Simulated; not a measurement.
Computed with an electronic-structure code on PBE0-D4/def2-TZVP structures; ΔE is electronic, products minus reactants. CBS: MP2 limit from def2 TZ/QZ plus the TZ coupled-cluster correction, frozen cores. Functionals use def2-TZVPP. Elements past krypton have def2 core potentials. For Ta outer-core shells are correlated without core-valence functions, which leaves a few kJ/mol of doubt a bond. One conformer a species, not always the lowest. Close contacts that the SMILES don't draw, and that count in the energies: H···B 1.34 Å in `BB[SiH2]O`.

Consider the redistribution: `[CH3][Ta]([CH3])(=[O])[OH]` + `BB[SiH2]O` → `[CH3][Ta](=[O])([OH])[OH]` + `BB[SiH2]C`.

```json
{"level": "PBE-D4", "ΔE (kJ/mol)": "-68.1", "difference from CCSD(T)/CBS": "2.8"}
{"level": "r2SCANh-D4", "ΔE (kJ/mol)": "-73.4", "difference from CCSD(T)/CBS": "-2.5"}
{"level": "ωB97X-V", "ΔE (kJ/mol)": "-91.3", "difference from CCSD(T)/CBS": "-20.4"}
{"level": "B2PLYP", "ΔE (kJ/mol)": "-87.4", "difference from CCSD(T)/CBS": "-16.5"}
{"level": "PBE", "ΔE (kJ/mol)": "-69.4", "difference from CCSD(T)/CBS": "1.5"}
{"level": "PBE0", "ΔE (kJ/mol)": "-74.0", "difference from CCSD(T)/CBS": "-3.1"}
{"level": "CAM-B3LYP", "ΔE (kJ/mol)": "-97.0", "difference from CCSD(T)/CBS": "-26.1"}
{"level": "RPA@PBE/def2-TZVPP", "ΔE (kJ/mol)": "-81.1", "difference from CCSD(T)/CBS": "-10.2"}
{"level": "CCSD/def2-TZVPP", "ΔE (kJ/mol)": "-88.5", "difference from CCSD(T)/CBS": "-17.6"}
{"level": "SCS-MP2/def2-QZVPP", "ΔE (kJ/mol)": "-74.4", "difference from CCSD(T)/CBS": "-3.5"}
{"level": "CCSD(T)/CBS", "ΔE (kJ/mol)": "-70.9", "difference from CCSD(T)/CBS": "0"}
```

Largest T1 diagnostic among the species: 0.020.

In def2-TZVPP, CCSD(T) changes the Hartree–Fock value by +72.2 kJ/mol (the triples alone add +11.4 kJ/mol) and MP2 changes it by +88.7 kJ/mol. From PBE to PBE0 (25 % exact exchange), in def2-TZVPP and without D4, ΔE moves by −4.6 kJ/mol. At CCSD(T), def2-SVP lies −44.8 kJ/mol from the extrapolated value and def2-TZVPP −6.3 kJ/mol.

CCSD(T)/CBS has its own doubt, a few kJ/mol and more with outer-core shells, so smaller differences from it don't rank the levels.

Wall times of runs on species here (10 to 12 atoms): PBE-D4/def2-TZVPP single point (4 runs), 1.3 to 4 s each; r2SCANh-D4/def2-TZVPP single point (4 runs), 1.9 to 7 s each; CCSD(T)/def2-SVP single point (4 runs), 2.5 to 15 s each; MP2/def2-QZVPP single point (4 runs), 8.5 to 37 s each; PBE0-D4/def2-TZVP relaxation (4 runs), 13 s to 1.8 min each; CCSD(T)/def2-TZVPP single point (4 runs), 65 s to 10 min each. They ran on 2 to 4 threads of various AMD EPYC and Arm Neoverse processors. The hosts were shared, and the program was a development build.
